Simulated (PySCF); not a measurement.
Spectra and structures to be paired. The calculation used PySCF 2.14.0, density-fitted response routines, TDDFT CAM-B3LYP/def2-SVPD, vertical, gas phase, core orbitals frozen in the response. Geometries: PBE0-D3(BJ)/def2-SVP; one conformer of each isolated species. Triplets are in the Tamm–Dancoff approximation. Atoms past krypton carry core potentials; spin–orbit coupling is left out. Ions are computed without counter-ions or solvent.

A. `C1=C(C2CC2)[CH+]CC1`
B. `F[C](F)(F)[In]([C](F)(F)F)[C](F)(F)F`
C. `[SiH3][N]([SiH3])[Ag]<-[n]1ccccc1`

Lowest singlet levels (six at most, fewer where fewer were computed) with oscillator strengths:

1. 4.77 eV (f 0.000); 4.78 eV (f 0.000); 6.74 eV (f 0.277); 6.75 eV (f 0.288); 7.97 eV (f 0.000); 8.23 eV (f 0.133); T1 4.43 eV
2. 4.07 eV (f 0.000); 4.40 eV (f 0.003); 4.60 eV (f 0.009); 4.77 eV (f 0.000); 5.14 eV (f 0.000); 5.30 eV (f 0.001); T1 4.07 eV
3. 3.47 eV (f 0.039); 4.22 eV (f 0.000); 5.60 eV (f 0.073); 5.61 eV (f 0.001); 5.82 eV (f 0.000); 6.08 eV (f 0.057)

Question: Match each spectrum to its molecule.

Answer: 1 = B, 2 = C, 3 = A.
- A: S1 at 3.47 eV, HOMO→LUMO (99%); Löwdin shares by element: HOMO carbon 66% or more (atoms not listed hold the other 34%); LUMO carbon 79% or more (atoms not listed hold the other 21%); HOMO -13.34 and LUMO -7.22 eV; point group Cs, 2 of its 6 listed states under f = 0.0005.
- B: S1 at 4.77 eV, HOMO→LUMO (99%); Löwdin shares by element: HOMO (one of a set within 0.03 eV) carbon 22% or more, fluorine 20% or more, indium 18% (atoms not listed hold the other 40%); LUMO indium 61%, carbon 19% (atoms not listed hold the other 20%); HOMO -10.37 and LUMO -2.17 eV.
- C: S1 at 4.07 eV, HOMO→LUMO (97%); for S1 the Löwdin share of silver is 9% in HOMO and at most 13% in LUMO; HOMO -7.08 and LUMO -1.24 eV.

Cost: 3 timed runs behind this (TDDFT CAM-B3LYP/def2-SVPD; inputs of 13 to 21 atoms) needed 51 s to 15 min of wall time each, on one thread of various Arm Neoverse and Intel Xeon processors. The hosts were shared with other jobs, which can slow a run.
